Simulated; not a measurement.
`COB(O)S` + `BNC` → `CNBB(O)S` + CH₃OH  (formal exchange of groups at a B–O bond)

Computed with an electronic-structure code on PBE0-D4/def2-TZVP structures; ΔE is electronic, products minus reactants. CBS: MP2 limit from def2 TZ/QZ plus the TZ coupled-cluster correction, frozen cores. This one scheme is used for every species. Functionals use def2-TZVPP. B3LYP here is the variant with VWN-RPA as its local correlation; programs differ in this. Each species was taken in one conformer, which may not be the lowest.

Q: Is it downhill or uphill in electronic energy at CCSD(T)/CBS, and by how much? (Best estimate.)

A: the program gave: Uphill: ΔE = +143.3 kJ/mol.

Q: What do these levels give: r2SCAN-D4, B3LYP-D4, ωB97X-V, ωB97M-V, B2PLYP, B3LYP, HF/def2-TZVPP, SCS-MP2/def2-TZVPP, CCSD/def2-TZVPP, HF/def2-QZVPP, MP2/CBS(def2), CCSD/CBS(def2)? (Estimate.)

A: Computed: r2SCAN-D4 145.3, B3LYP-D4 146.3, ωB97X-V 145.6, ωB97M-V 149.1, B2PLYP 148.9, B3LYP 146.6, HF/def2-TZVPP 165.6, SCS-MP2/def2-TZVPP 150.5, CCSD/def2-TZVPP 147.7, HF/def2-QZVPP 166.0, MP2/CBS(def2) 147.8, CCSD/CBS(def2) 145.8 kJ/mol.

Largest T1 diagnostic among the species: 0.014.

From PBE to PBE0 (25 % exact exchange), in def2-TZVPP and without D4, ΔE moves by +6.9 kJ/mol. In def2-TZVPP, CCSD(T) changes the Hartree–Fock value by −20.5 kJ/mol (the triples alone add −2.5 kJ/mol) and MP2 changes it by −15.9 kJ/mol.

Wall times of runs on species here (6 to 13 atoms): PBE0-D4/def2-TZVPP single point (4 runs), 0.85 to 4.3 s each on 2 to 4 threads; CCSD(T)/def2-QZVPP single point (2 runs), 25 to 87 s each on 2 threads, plus one NVIDIA H100 GPU for one of the runs. They ran on AMD EPYC 7R13 or Arm Neoverse V2 (where recorded). Some hosts and some GPUs were shared with other jobs. The program was a development build.
